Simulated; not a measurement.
`CN(C)[SiH3]` + `[OH][SnH3]` → `[SiH3][O][SnH3]` + `CNC` at 298.15 K and 1 bar (ligand exchange at the Si–N bond).

Gas-phase electronic energies from the program, PBE0-D4/def2-TZVP geometries. CCSD(T)/CBS adds triple-zeta CCSD(T) − MP2 to the extrapolated MP2 energy (def2 sets, frozen cores). def2 core potentials past Kr. For Sn outer-core shells are correlated without core-valence functions, which leaves a few kJ/mol of doubt a bond.

| species | CCSD(T)/CBS energy (Eh) | H − E (kJ/mol) | S (J/(mol·K)) |
| --- | --- | --- | --- |
| `CN(C)[SiH3]` | -425.29981 | 301.2 | 327.7 |
| `[OH][SnH3]` | -291.59405 | 101.0 | 287.4 |
| `[SiH3][O][SnH3]` | -581.91447 | 149.5 | 366.8 |
| `CNC` | -135.00321 | 256.9 | 271.4 |

H − E and S are ideal-gas, rigid-rotor, harmonic terms from PBE0-D4/def2-TZVP. 1 Eh = 2625.50 kJ/mol, R = 8.31446 J/(mol·K).

**Question.** By hand: ΔE, ΔH, ΔS and ΔG.

**Answer.** ΔE = (-581.91447) + (-135.00321) − (-425.29981) − (-291.59405) = -0.02382 Eh = -62.5 kJ/mol. Δ(H − E) = 149.5 + 256.9 − 301.2 − 101.0 = 4.2, so ΔH = -58.3 kJ/mol. ΔS = 366.8 + 271.4 − 327.7 − 287.4 = 23.1 J/(mol·K). ΔG = -58.3 − 298.15 × (23.1)/1000 = -65.2 kJ/mol.

**Question.** By hand: the equilibrium constant, and the temperature at which ΔG would vanish if ΔH and ΔS stayed fixed.

**Answer.** log₁₀ K = −ΔG/(RT ln 10) = 11.4. ΔH and −TΔS have one sign here, so there is no such temperature.

ΔH outweighs TΔS. A doubt of 5 kJ/mol in ΔE shifts log₁₀ K by 0.9 here. Modes under 60 cm⁻¹, often nearly free rotors, make the harmonic entropy too high. These are equilibria of isolated gas molecules and say nothing of rates. Largest T1 diagnostic: 0.014 (customary marks: 0.02 for closed shells, 0.045 for open ones).

Wall-clock times of runs on species here (6 to 13 atoms): PBE0-D4/def2-TZVP relaxation (4 runs), 5.5 to 27 s each; PBE0-D4/def2-TZVP vibrational analysis (4 runs), 21 s to 1.7 min each. They ran on 2 to 4 threads of Arm Neoverse V1 or Intel Xeon Platinum 8581C (where recorded). Some hosts were shared, so the times are rough. The program was a development build.
